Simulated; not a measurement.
All-electron atom: Cl+ in [He] 2s2 2p5.75 3s2 3p4 4p0.25 (fractional occupations, a model configuration). Calculated with a radial shooting solver on a logarithmic mesh with Libxc functionals: Dirac Kohn-Sham, PBEsol, spin-unpolarised, spherical densities, finite nucleus; open shells fill j = l - 1/2 first; Fermi nuclear charge, rms radius 3.3654 fm.

Normalised radial functions P(r) = r R(r) (large component), r in bohr:

| r | 2s1/2 | 4p1/2 |
|---|---|---|
| 0.008991 | 0.3001 | 0.0012 |
| 0.0118 | 0.3740 | 0.0020 |
| 0.01562 | 0.4611 | 0.0033 |
| 0.02066 | 0.5550 | 0.0055 |
| 0.02712 | 0.6437 | 0.0088 |
| 0.03588 | 0.7160 | 0.0142 |
| 0.04748 | 0.7424 | 0.0225 |
| 0.06232 | 0.6904 | 0.0341 |
| 0.08245 | 0.5181 | 0.0504 |
| 0.1091 | 0.1963 | 0.0709 |
| 0.1432 | -0.2551 | 0.0924 |
| 0.1895 | -0.7989 | 0.1108 |
| 0.2507 | -1.2887 | 0.1159 |
| 0.3291 | -1.5521 | 0.0968 |
| 0.4354 | -1.4933 | 0.0439 |
| 0.5761 | -1.1330 | -0.0405 |
| 0.7562 | -0.6693 | -0.1332 |
| 1 | -0.2844 | -0.2024 |
| 1.324 | -0.0813 | -0.2002 |
| 1.738 | -0.0149 | -0.1039 |
| 2.299 | -0.0014 | 0.0763 |
| 3.042 | -0.0001 | 0.2800 |
| 3.993 | 0.0000 | 0.4268 |
| 5.283 | 0.0000 | 0.4649 |
| 6.99 | 0.0000 | 0.3643 |
| 9.175 | 0.0000 | 0.1983 |
| 12.14 | 0.0000 | 0.0664 |
| 16.06 | 0.0000 | 0.0121 |

2s1/2: eigenvalue -272.89 eV, 1 radial node at r = 0.124 bohr, <r> = 0.442 bohr, 90 % of the charge inside 0.691 bohr. 4p1/2: eigenvalue -4.418 eV, 2 radial nodes at r = 0.509, 2.06 bohr, <r> = 5.64 bohr, 90 % of the charge inside 8.30 bohr.

Cost: the run behind this needed 0.07 s of wall time on one thread (processor not recorded).
